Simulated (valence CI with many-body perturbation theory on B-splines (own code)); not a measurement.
# Rn LXXX: electric-dipole lines

Calculated by configuration interaction combined with many-body perturbation theory (CI+MBPT): five valence electrons over a frozen Dirac-Fock core [He], a basis of 11 s, 11 p, 10 d, 8 f, 5 g, 2 h functions for each j, with the one-electron correlation potential Σ1, the two-electron term Σ2, the three-electron term Σ3, Breit, model QED; selected CI, second order for the rest, scaled by the run's own slope (own B-spline code, finite nucleus).

No measured spectrum was set against this ion. As an estimate, large intervals hold to a few tenths of a per cent, small ones and those within an open d or f shell to about a per cent. Among the levels kept, up to 7900 cm⁻¹ of a level comes from second order outside the variational space, and about a tenth of that is noise between levels of different J, which matters for small intervals.

Lines 201 to 250 of 600 in falling wavelength, among levels below 1438.9 Ry, chosen from the strongest by gf and those to the six lowest levels. Wavelengths and rates use the calculated energies. Electric multipoles are in the length gauge, E1 and E2 with the static RPA response of the core. Weak lines are less certain than strong ones. Lines between different terms over intervals too small for the method are left out, as are lines whose strength nearly cancels. The highest levels of a list are the least certain.

Levels are named by their leading jj configuration (3d3/2^4 stands for four electrons in 3d with j = 3/2), which in mixed levels can hold well under half, so a name can repeat and another be missing. Letters in brackets count levels of one name in rising energy.

| λ vac (Å) | Upper | Lower | A (s⁻¹) | S (a.u.) with core polarisation | S without |
| --- | --- | --- | --- | --- | --- |
| 3.809 | (2s 2p1/2 2p3/2^2 3p1/2) J=5/2 [b] | (2s^2 2p1/2 2p3/2 3p1/2) J=3/2 [b] | 1.24e+13 | 2.03e-03 | 2.03e-03 |
| 3.809 | (2s 2p1/2 2p3/2^2 3d3/2) J=5/2 [b] | (2s^2 2p1/2 2p3/2 3d3/2) J=3/2 [b] | 9.61e+12 | 1.57e-03 | 1.57e-03 |
| 3.808 | (2s 2p1/2 2p3/2^2 3d3/2) J=7/2 [b] | (2s^2 2p1/2 2p3/2 3d3/2) J=5/2 [b] | 9.68e+12 | 2.11e-03 | 2.11e-03 |
| 3.803 | (2s 2p1/2 2p3/2^2 3p3/2) J=9/2 | (2s^2 2p1/2 2p3/2 3p3/2) J=7/2 | 1.11e+13 | 3.01e-03 | 3.01e-03 |
| 3.803 | (2s 2p1/2 2p3/2^2 3d3/2) J=9/2 | (2s^2 2p1/2 2p3/2 3d3/2) J=7/2 | 1.17e+13 | 3.18e-03 | 3.18e-03 |
| 3.803 | (2s 2p1/2 2p3/2^2 3p1/2) J=7/2 | (2s^2 2p1/2 2p3/2 3p1/2) J=5/2 | 1.33e+13 | 2.89e-03 | 2.89e-03 |
| 3.783 | (2s 2p1/2^2 2p3/2^2) J=5/2 | (2s^2 2p1/2^2 2p3/2) J=3/2 | 1.36e+13 | 2.18e-03 | 2.18e-03 |
| 3.781 | (2s 2p1/2 2p3/2^2 3s) J=5/2 [b] | (2s^2 2p1/2 2p3/2 3s) J=3/2 [b] | 8.24e+12 | 1.32e-03 | 1.32e-03 |
| 3.778 | (2p1/2^2 2p3/2^2 3p3/2) J=5/2 | (2s 2p1/2^2 2p3/2 3p3/2) J=3/2 [b] | 2.36e+13 | 3.77e-03 | 3.78e-03 |
| 3.767 | (2s 2p1/2 2p3/2^3) J=3/2 [a] | (2s^2 2p1/2 2p3/2^2) J=5/2 | 1.40e+12 | 1.48e-04 | 1.48e-04 |
| 3.755 | (2p1/2^2 2p3/2^2 3s) J=5/2 | (2s 2p1/2^2 2p3/2 3s) J=3/2 [b] | 3.47e+13 | 5.43e-03 | 5.44e-03 |
| 3.752 | (2p1/2^2 2p3/2^2 3p3/2) J=7/2 | (2s 2p1/2^2 2p3/2 3p3/2) J=5/2 [b] | 4.17e+13 | 8.70e-03 | 8.71e-03 |
| 3.752 | (2p1/2^2 2p3/2^2 3p3/2) J=5/2 | (2s 2p1/2^2 2p3/2 3p3/2) J=5/2 [b] | 8.36e+12 | 1.31e-03 | 1.31e-03 |
| 3.745 | (2p1/2^2 2p3/2^2 3p1/2) J=5/2 | (2s 2p1/2^2 2p3/2 3p1/2) J=3/2 [b] | 4.05e+13 | 6.30e-03 | 6.31e-03 |
| 3.745 | (2p1/2^2 2p3/2^2 3p1/2) J=3/2 | (2s 2p1/2^2 2p3/2 3p1/2) J=1/2 | 3.44e+13 | 3.57e-03 | 3.57e-03 |
| 3.742 | (2s 2p1/2 2p3/2^3) J=3/2 [a] | (2s^2 2p1/2 2p3/2^2) J=3/2 | 4.22e+13 | 4.36e-03 | 4.37e-03 |
| 3.741 | (2s 2p1/2 2p3/2^2 3p3/2) J=5/2 [b] | (2s^2 2p1/2 2p3/2 3p3/2) J=3/2 [a] | 1.62e+13 | 2.51e-03 | 2.51e-03 |
| 3.738 | (2p1/2^2 2p3/2^2 3s) J=3/2 | (2s 2p1/2^2 2p3/2 3s) J=3/2 [b] | 1.65e+13 | 1.70e-03 | 1.70e-03 |
| 3.725 | (2p1/2^2 2p3/2^2 3s) J=3/2 | (2s 2p1/2^2 2p3/2 3s) J=1/2 | 3.33e+13 | 3.40e-03 | 3.40e-03 |
| 3.718 | (2s 2p1/2 2p3/2^3) J=5/2 | (2s^2 2p1/2 2p3/2^2) J=5/2 | 4.11e+13 | 6.25e-03 | 6.26e-03 |
| 3.708 | (2s 2p1/2 2p3/2^2 3p3/2) J=7/2 [c] | (2s^2 2p1/2 2p3/2 3p3/2) J=5/2 [b] | 1.57e+13 | 3.16e-03 | 3.17e-03 |
| 3.704 | (2s 2p1/2 2p3/2^2 3p3/2) J=5/2 [c] | (2s^2 2p1/2 2p3/2 3p3/2) J=3/2 [b] | 1.74e+13 | 2.61e-03 | 2.62e-03 |
| 3.700 | (2s 2p1/2 2p3/2^2 3d5/2) J=7/2 [c] | (2s^2 2p1/2 2p3/2 3d5/2) J=5/2 [b] | 1.32e+13 | 2.64e-03 | 2.64e-03 |
| 3.700 | (2s 2p1/2 2p3/2^2 3d5/2) J=9/2 [c] | (2s^2 2p1/2 2p3/2 3d5/2) J=7/2 [b] | 1.76e+13 | 4.40e-03 | 4.41e-03 |
| 3.697 | (2s 2p1/2 2p3/2^3) J=1/2 | (2s^2 2p1/2 2p3/2^2) J=1/2 | 2.93e+13 | 1.46e-03 | 1.46e-03 |
| 3.693 | (2s 2p1/2 2p3/2^3) J=5/2 | (2s^2 2p1/2 2p3/2^2) J=3/2 | 2.74e+12 | 4.08e-04 | 4.09e-04 |
| 3.693 | (2s 2p1/2 2p3/2^2 3d5/2) J=7/2 [d] | (2s^2 2p1/2 2p3/2 3d5/2) J=7/2 [b] | 1.05e+13 | 2.09e-03 | 2.10e-03 |
| 3.693 | (2s 2p1/2 2p3/2^2 3p3/2) J=3/2 [d] | (2s^2 2p1/2 2p3/2 3p3/2) J=3/2 [b] | 2.98e+13 | 2.96e-03 | 2.96e-03 |
| 3.692 | (2s 2p1/2 2p3/2^2 3d5/2) J=5/2 [d] | (2s^2 2p1/2 2p3/2 3d5/2) J=5/2 [b] | 2.23e+13 | 3.33e-03 | 3.33e-03 |
| 3.692 | (2s 2p1/2^2 2p3/2 3d5/2) J=7/2 [b] | (2s^2 2p1/2^2 3d5/2) J=5/2 | 5.03e+13 | 1.00e-02 | 1.00e-02 |
| 3.691 | (2s 2p1/2 2p3/2^3) J=3/2 [b] | (2s^2 2p1/2 2p3/2^2) J=1/2 | 2.75e+13 | 2.73e-03 | 2.74e-03 |
| 3.691 | (2s 2p1/2 2p3/2^2 3d5/2) J=3/2 [d] | (2s^2 2p1/2 2p3/2 3d5/2) J=1/2 | 2.02e+13 | 2.00e-03 | 2.00e-03 |
| 3.691 | (2s 2p1/2 2p3/2^2 3d5/2) J=3/2 [c] | (2s^2 2p1/2 2p3/2 3d5/2) J=3/2 [b] | 1.67e+13 | 1.65e-03 | 1.66e-03 |
| 3.690 | (2s 2p1/2^2 2p3/2 3p3/2) J=5/2 [b] | (2s^2 2p1/2^2 3p3/2) J=3/2 | 5.57e+13 | 8.29e-03 | 8.30e-03 |
| 3.688 | (2p1/2 2p3/2^4) J=1/2 | (2s 2p1/2 2p3/2^3) J=3/2 [b] | 1.18e+14 | 5.84e-03 | 5.84e-03 |
| 3.687 | (2s 2p1/2 2p3/2^2 3d5/2) J=5/2 [e] | (2s^2 2p1/2 2p3/2 3d5/2) J=3/2 [b] | 2.15e+13 | 3.19e-03 | 3.19e-03 |
| 3.687 | (2p1/2^2 2p3/2^3) J=3/2 | (2s 2p1/2^2 2p3/2^2) J=3/2 | 8.68e+13 | 8.59e-03 | 8.60e-03 |
| 3.686 | (2p1/2^2 2p3/2^3) J=3/2 | (2s 2p1/2^2 2p3/2^2) J=1/2 | 2.07e+13 | 2.04e-03 | 2.05e-03 |
| 3.686 | (2s 2p1/2 2p3/2^2 3d3/2) J=3/2 [c] | (2s^2 2p1/2 2p3/2 3d3/2) J=5/2 [a] | 2.82e+13 | 2.79e-03 | 2.79e-03 |
| 3.686 | (2s 2p1/2 2p3/2^2 3d5/2) J=7/2 [e] | (2s^2 2p1/2 2p3/2 3d5/2) J=7/2 [b] | 2.74e+13 | 5.41e-03 | 5.41e-03 |
| 3.682 | (2p1/2 2p3/2^4) J=1/2 | (2s 2p1/2 2p3/2^3) J=1/2 | 5.70e+13 | 2.81e-03 | 2.81e-03 |
| 3.682 | (2s 2p1/2 2p3/2^2 3d5/2) J=7/2 [c] | (2s^2 2p1/2 2p3/2 3d5/2) J=5/2 [a] | 7.85e+12 | 1.55e-03 | 1.55e-03 |
| 3.682 | (2s 2p1/2^2 2p3/2 3d3/2) J=3/2 [b] | (2s^2 2p1/2^2 3d3/2) J=3/2 | 5.73e+13 | 5.65e-03 | 5.66e-03 |
| 3.682 | (2s 2p1/2 2p3/2^2 3p3/2) J=5/2 [e] | (2s^2 2p1/2 2p3/2 3p3/2) J=5/2 [b] | 4.41e+13 | 6.52e-03 | 6.52e-03 |
| 3.681 | (2s 2p1/2 2p3/2^2 3s) J=1/2 [a] | (2s^2 2p1/2 2p3/2 3s) J=3/2 [a] | 3.72e+13 | 1.83e-03 | 1.84e-03 |
| 3.679 | (2s 2p1/2 2p3/2^2 3p3/2) J=3/2 [f] | (2s^2 2p1/2 2p3/2 3p3/2) J=1/2 [b] | 1.99e+13 | 1.96e-03 | 1.96e-03 |
| 3.678 | (2s 2p3/2^4) J=1/2 | (2s^2 2p3/2^3) J=3/2 | 9.06e+13 | 4.45e-03 | 4.46e-03 |
| 3.677 | (2s 2p1/2^2 2p3/2 3d3/2) J=5/2 [b] | (2s^2 2p1/2^2 3d3/2) J=3/2 | 5.09e+13 | 7.49e-03 | 7.50e-03 |
| 3.677 | (2s 2p1/2^2 2p3/2 3p1/2) J=1/2 | (2s^2 2p1/2^2 3p1/2) J=1/2 | 5.96e+13 | 2.93e-03 | 2.93e-03 |
| 3.677 | (2s 2p1/2 2p3/2^2 3p3/2) J=3/2 [e] | (2s^2 2p1/2 2p3/2 3p3/2) J=3/2 [b] | 2.02e+13 | 1.98e-03 | 1.98e-03 |

A run of the calculation behind this took 2.1 min on one thread of Arm Neoverse V2. The host was shared with other jobs.
